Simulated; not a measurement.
PBE against CCSD(T) for B2H2. Each level is taken at its own relaxed geometries (where no basis is named, def2-TZVP; correlated levels with the program's default frozen cores; DFT functionals carry a dispersion term only where D3 is named; B3LYP without a tag has the VWN-RPA local term).

The structure compared is the lowest at CCSD(T) among those that both levels reach and that pass the checks made (modes over 15 cm⁻¹, clear bonding, no singlet with degenerate open orbitals and, where defined, T1 under 0.022 for singlets or 0.03 for open shells and <S²> within 0.1 of the pure value). Its geometry at PBE:

```xyz
4

B     -0.7115    -0.0021    -0.2673
B      0.7115     0.0020     0.2672
H     -1.8191    -0.0054    -0.6835
H      1.8191     0.0054     0.6835
```
Charge 0, spin multiplicity 3.

```
quantity                                              B3LYP/6-31G*    PBE  r2SCAN  B3LYP (VWN5)   PBE0  MP2/6-31G*    MP2  CCSD(T)
----------------------------------------------------  ------------  -----  ------  ------------  -----  ----------  -----  -------
mean B–B bond of the triplet (Å)                             1.511  1.520   1.513         1.507  1.510       1.509  1.510        …
mean B–H bond of the triplet (Å)                             1.177  1.183   1.177         1.172  1.177       1.177  1.174        …
highest mode of the triplet (cm⁻¹)                            2859   2767    2817          2833   2826        2907   2874        …
harmonic zero-point energy of the triplet (kcal/mol)         13.42  12.82   13.03         13.25  13.22       13.25  13.49        …
```

Q: Estimate the withheld CCSD(T) values from the levels shown.

A: 
- mean B–B bond of the triplet (Å), CCSD(T): 1.514
- mean B–H bond of the triplet (Å), CCSD(T): 1.178
- highest mode of the triplet (cm⁻¹), CCSD(T): 2825
- harmonic zero-point energy of the triplet (kcal/mol), CCSD(T): 13.20

PBE − CCSD(T): mean B–B bond of the triplet (Å) +0.006; mean B–H bond of the triplet (Å) +0.005; highest mode of the triplet (cm⁻¹) -58; harmonic zero-point energy of the triplet (kcal/mol) -0.38.

Open shells are unrestricted. CCSD(T) started from a stationary point reached with r2SCANh/def2-TZVP; MP2 started from a stationary point reached with r2SCANh/def2-TZVP. Only some starts were tried; other isomers or loose complexes may lie lower. Multiplicity 1 is left out (one determinant for a degenerate state at CCSD(T)). Modes are matched by rank, not by symmetry. The multiplicity alone is fixed; the levels may sit in different spatial states. 

CCSD(T) is a level with limits of its own, so these are differences from it and not errors. Differences are taken before rounding.
Like structures have the same bonds, angles within 12° and torsions within 30°; open shells and d-metal species must also agree within 0.045 Å and 12 % in the top mode, and such a diatomic may not be both longer by over 0.015 Å and stiffer by over 3 % at one level, to screen out the grossest mismatches of electronic state.
Bonds are judged by distance (1.2 times the sum of covalent radii, 1.32 for bridging hydrogen, 1.5 where pieces are held stiffly; atoms across a flat four-ring of two O, N, S or halogen bridges, and doubly bridged s-block atoms, are not joined).
